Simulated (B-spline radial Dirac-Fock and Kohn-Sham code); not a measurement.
Ionisation of each subshell: Am²³⁺

System: americium as Am²³⁺ in the configuration [Xe] 4f14 5d4; nuclear rms radius 5.9048 fm (A = 243).

Input of the calculation (task.json; shells as n, l, electrons):

```json
{"items": [{
  "Z": 95,
  "q": 23,
  "cfg": [[1, 0, 2], [2, 0, 2], [2, 1, 6], [3, 0, 2], [3, 1, 6], [3, 2, 10], [4, 0, 2], [4, 1, 6], [4, 2, 10], [4, 3, 14], [5, 0, 2], [5, 1, 6], [5, 2, 4]],
  "A": 243,
  "rrms": 5.9048,
  "do": ["binding"]
}]}
```

Command: `python xray_run.py task.json out`

Level of theory: multi-electron Dirac-Fock with separately optimised hole states, Breit and Lamb-shift corrections added in first order; a B-spline atomic structure program. Correlation and solid-state effects are left out. Energies are counted from the vacuum level.

All terms are in eV, carry their sign (relaxation lowers the binding energy) and add up to the binding energy; ⟨r⟩ is the mean radius of the orbital in the initial state.

| subshell | −ε (Koopmans) | relaxation | Breit | self-energy | vacuum polarisation | binding energy | ⟨r⟩ (bohr) |
| --- | --- | --- | --- | --- | --- | --- | --- |
| 1s | 126466.9 | -95.70 | -537.39 | -389.38 | 101.90 | 125546.3 | 0.013 |
| 2s | 24557.6 | -52.77 | -67.97 | -65.09 | 16.51 | 24388.3 | 0.054 |
| 2p1/2 | 23701.9 | -58.79 | -112.34 | -6.74 | 2.18 | 23526.2 | 0.043 |
| 2p3/2 | 19202.1 | -52.11 | -58.52 | -6.04 | -0.48 | 19085.0 | 0.054 |
| 3s | 6758.7 | -25.71 | -13.79 | -15.32 | 3.89 | 6707.8 | 0.140 |
| 3p1/2 | 6369.6 | -27.33 | -23.10 | -1.99 | 0.57 | 6317.8 | 0.131 |
| 3p3/2 | 5312.6 | -23.79 | -11.29 | -1.63 | -0.15 | 5275.7 | 0.150 |
| 3d3/2 | 4704.3 | -27.49 | -10.15 | 0.94 | -0.17 | 4667.5 | 0.130 |
| 3d5/2 | 4495.3 | -26.33 | -6.77 | 0.42 | -0.16 | 4462.4 | 0.135 |
| 4s | 2195.1 | -7.88 | -3.40 | -4.15 | 1.06 | 2180.8 | 0.303 |
| 4p1/2 | 2016.4 | -8.07 | -5.71 | -0.46 | 0.15 | 2002.3 | 0.301 |
| 4p3/2 | 1730.8 | -6.47 | -2.48 | -0.38 | -0.05 | 1721.5 | 0.336 |
| 4d3/2 | 1446.3 | -6.88 | -1.92 | 0.28 | -0.05 | 1437.7 | 0.331 |
| 4d5/2 | 1393.8 | -6.42 | -1.09 | 0.15 | -0.05 | 1386.4 | 0.342 |
| 4f5/2 | 1020.6 | -7.29 | -0.28 | 0.26 | -0.04 | 1013.2 | 0.326 |
| 4f7/2 | 1006.6 | -7.04 | 0.10 | 0.20 | -0.04 | 999.8 | 0.331 |
| 5s | 888.7 | -1.15 | -0.97 | -1.17 | 0.30 | 885.7 | 0.607 |
| 5p1/2 | 810.0 | -1.14 | -1.53 | -0.12 | 0.04 | 807.2 | 0.622 |
| 5p3/2 | 730.6 | -0.86 | -0.65 | -0.09 | -0.02 | 729.0 | 0.682 |
| 5d | 608.5 | -0.71 | -0.32 | 0.06 | -0.02 | 607.5 | 0.738 |

For the deepest level, K (1s), the Breit terms make up -0.428 % of the binding energy, QED -0.229 % and orbital relaxation -0.076 %.

Going to the tabulated ground configuration of the next ion removes an electron from O4,5 (5d), computed at 607.5 eV. NIST lists 616 ± 4 eV as the ionisation energy of this species (theoretical), +8.46 eV from the computed value. Where a p, d or f shell is open in either ion the computed value averages over both j values and all terms, while the table refers to the lowest levels; that difference holds spin-orbit splitting (largest in heavy or highly charged ions), term energies where several electrons share open shells, and correlation, and it can reach 10 % or more.
